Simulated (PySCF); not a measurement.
Electric field gradients and quadrupole coupling constants

3-fluoropyridine, C₅H₄FN.
Geometry (PBE0-D3(BJ)/def2-SVP, Å), atoms numbered from 1 in this order:
```xyz
11
C5H4FN angstrom
F      0.908    0.004    2.406
C      0.441   -0.070    1.164
C      0.156    1.087    0.454
C     -0.332    0.938   -0.841
C     -0.506   -0.349   -1.351
N     -0.227   -1.450   -0.657
C      0.239   -1.318    0.579
H      0.315    2.065    0.914
H     -0.575    1.812   -1.449
H     -0.888   -0.493   -2.368
H      0.469   -2.225    1.149
```

Field gradients from the PBE0/pcSseg-1 density (PySCF, non-relativistic), principal values in atomic units, ordered |Vxx| ≤ |Vyy| ≤ |Vzz|:

| atom | Vxx | Vyy | Vzz |
| --- | --- | --- | --- |
| N6 | 0.3684 | 0.7975 | -1.1660 |

Q: Find the asymmetry η = (Vxx − Vyy)/Vzz and the couplings χ = eQV/h (234.96 MHz × Q in barn × V in au), with Q(14N) = 0.02044 b.

A: 
| atom | environment | nucleus | η | χzz (MHz) | χxx (MHz) | χyy (MHz) |
| --- | --- | --- | --- | --- | --- | --- |
| N6 | pyridine-type nitrogen | 14N | 0.37 | -5.60 | 1.77 | 3.83 |

Q: What is Vzz at N6 in SI units (1 au = 9.71736 × 10²¹ V/m²)?

A: -1.1660 au = -11.330 × 10²¹ V/m².

Were the hydrogens deuterons (Q(2H) = 0.00286 b), χzz would run from 197 kHz (H11 and H10) to 204 kHz (H9 and H8).

Isolated species at its PBE0-D3(BJ)/def2-SVP geometry, gas phase. These gradients aren't converged with respect to the basis.

The PBE0/pcSseg-1 NMR shielding run behind this (11 atoms in its input) needed 14 s of wall time on one thread (processor not recorded).
